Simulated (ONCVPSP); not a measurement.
**Transferability test, ONCV potential for uranium (U)**

```json
{
  "Element": "U",
  "Generator": "ONCVPSP 4.0.1",
  "Type": "optimised norm-conserving Vanderbilt (ONCV)",
  "Functional": "PBEsol",
  "Relativity": "scalar-relativistic",
  "Frozen core": "[Xe] 4f14 5d10",
  "Valence charge": "14",
  "Reference configuration": "5f2 6s2 6p6 6d2 7s2",
  "Partial waves": "6s+7s: rc 2.75 bohr, ncon 4, nbas 8, qcut 5.4 1/bohr, 2 projectors; 6p: rc 2.05 bohr, ncon 5, nbas 9, qcut 4 1/bohr, 2 projectors, debl 0.5 Ha; 6d: rc 2.55 bohr, ncon 4, nbas 9, qcut 3.8 1/bohr, 1 projector; 5f: rc 1.40 bohr, ncon 4, nbas 9, qcut 13.7 1/bohr, 2 projectors, debl 1.5 Ha",
  "Local potential": "polynomial inside 1.40 bohr (lpopt 3, dvloc0 1 Ha)",
  "Core correction": "Teter function, fcfact 3.5, rcfact 1.6"
}
```

In the p channel the program set the typed energies aside and used -0.931, 0.250 Ha.

Energies are relative to the spin-unpolarised reference configuration 5f2 6s2 6p6 6d2 7s2; without spin polarisation the order of configurations can differ from experiment.

```tsv
valence configuration	charge	ΔE all-electron (eV)	error AE − PS (meV)
5f3 6s2 6p6 6d1 7s2	0	-2.155	-106
5f3 6s2 6p6 6d1 7s1	+1	4.591	-92
5f3 6s2 6p6 6d1 7s0	+2	16.624	-79
5f3 6s2 6p6 6d1 7s1.5	+0.5	0.585	-99
```

Note: no bound ghost flagged; GHOST(+) flagged for s at 16.0 eV, p at 123.5 eV.

The ONCVPSP run behind this took 6.3 s of wall time on one thread (processor not recorded).
